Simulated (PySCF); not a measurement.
C2F3, charge +1, singlet, at a GFN2-xTB geometry (a state made from the parent by changing its charge).

The PySCF input:
```python
from pyscf import gto, scf, dft

mol = gto.Mole()
mol.atom = '''
    F     1.15534573   -0.27859123    1.65921878
    C     0.64791534   -0.21945991    0.54912857
    C    -0.30479253    0.09007091   -0.33774232
    F    -0.22913886    1.14836299   -1.06021752
    F    -1.15495540   -0.78351243   -0.73992543
'''
mol.basis = 'def2-sv(p)'
mol.charge = 1
mol.verbose = 4
mol.build()

mf = dft.RKS(mol)
mf.xc = 'pbe0'
mf.kernel()
mf.analyze()
```

**Question.** What HOMO-LUMO gap does PBE0/def2-SV(P) run with PySCF give?

**Answer.** 3.89 eV

**Question.** Predict the nuclear repulsion energy from PBE0/def2-SV(P).

**Answer.** 163.7980 Eh

**Question.** Predict the number of basis functions from PBE0/def2-SV(P).

**Answer.** 70

**Question.** What is the computed total energy (PBE0/def2-SV(P))?

**Answer.** -374.5601 Eh

**Question.** Predict the HOMO energy from PBE0/def2-SV(P).

**Answer.** -15.96 eV
